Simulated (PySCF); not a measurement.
From one molecule to another.

First species: C₉H₁₀.
SMILES: `C#CC#C[C@@H](C=C)CC`

Second species: Si(NH2)2.
Bonds: Si1–N2, Si1–N5. Hydrogens: H3, H4 on N2; H6, H7 on N5.

Levels: wB97X-D/def2-SVPD for HOMO energy, LUMO energy, HOMO–LUMO gap and static isotropic polarisability; TDDFT wB97X-D/def2-SVPD for lowest singlet excitation. Geometries: PBE0-D3(BJ)/def2-SVP. All species are isolated and taken at one optimised geometry, non-relativistic unless stated. Electronic properties by PySCF.

The conformers computed, where there is a choice (atom-mapped SMILES and torsion angles):
- `[CH:1]#[C:2][C:3]#[C:4][C@@H:5]([CH:6]=[CH2:7])[CH2:8][CH3:9]`: C4–C5–C6–C7 -119°, C4–C5–C8–C9 173°

Values for the first species:

* HOMO energy: -8.90 eV
* LUMO energy: 0.98 eV
* HOMO–LUMO gap: 9.88 eV
* Lowest singlet excitation: 4.68 eV
* Static isotropic polarisability: 116.5 au

(1) Estimate the same properties for the second species, and the change in each.

Results:

(1) 
```tsv
property	first	second	second less first
HOMO energy	-8.90 eV	-8.29 eV	+0.61 eV
LUMO energy	0.98 eV	1.37 eV	+0.39 eV
HOMO–LUMO gap	9.88 eV	9.66 eV	-0.22 eV
lowest singlet excitation	4.68 eV	5.24 eV	+0.56 eV
static isotropic polarisability	116.5 au	49.4 au	-67.1 au
```

On the first: The principal polarisabilities are 77.6, 94.2 and 177.6 au; their mean is the isotropic value. No computed singlet falls in the visible range (750 to 380 nm, 1.65 to 3.26 eV); S1 lies 1.42 eV above its blue end.

On the second: The 10 singlets span 5.24 to 8.28 eV, and their oscillator strengths add up to 1.14. No computed singlet falls in the visible range (750 to 380 nm, 1.65 to 3.26 eV); S1 lies 1.98 eV above its blue end.

Of two timed runs behind this (TDDFT wB97X-D/def2-SVPD; inputs of 7 to 19 atoms), the shorter took 3.5 s of wall time and the longer 85 s, on one thread of Arm Neoverse V1 (where recorded). Some hosts were shared with other jobs, which can slow a run.
